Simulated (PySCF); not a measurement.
# Finite-field polarisability of Ga- (gallium, charge -1)

[Ar] 3d10 4s2 4p2, high-spin 3P determinant. All numbers are calculated (PySCF 2.14, a scalar-relativistic core potential, in aug-cc-pVDZ-PP with ECP10MDF (5s4p3d, 32 functions)). Frozen: 3s2 3p6 3d10. Energy changes in a uniform field (μhartree):

| axis | F (au) | HF | MP2 | CCSD | CCSD(T) |
| --- | --- | --- | --- | --- | --- |
| x | 0.0014 | -103.852 | -97.470 | -98.625 | -98.563 |
| x | 0.0028 | -415.272 | -389.788 | -394.381 | -394.128 |
| y | 0.00077 | -101.173 | -91.033 | -95.218 | -95.064 |
| y | 0.00154 | -406.519 | -363.797 | -381.135 | -380.359 |
| z | 0.00077 | -101.173 | -91.033 | -95.218 | -95.064 |
| z | 0.00154 | -406.519 | -363.797 | -381.135 | -380.359 |

(1) Derive α along x at CCSD(T) from the two fields.

(2) And the mean polarisability at each level?

The polarisability of an anion needs two sets of diffuse s and p functions; this basis lacks them, so these values show the method and not the converged property.

A double-zeta set is small for polarisabilities.

## Answers

(1) With ΔE = −αF²/2 − γF⁴/24, α = −(16 ΔE(F) − ΔE(2F))/(6F²) = 100.6 bohr³.

(2) HF 262.5, MP2 237.9, CCSD 247.6, CCSD(T) 247.3 bohr³.
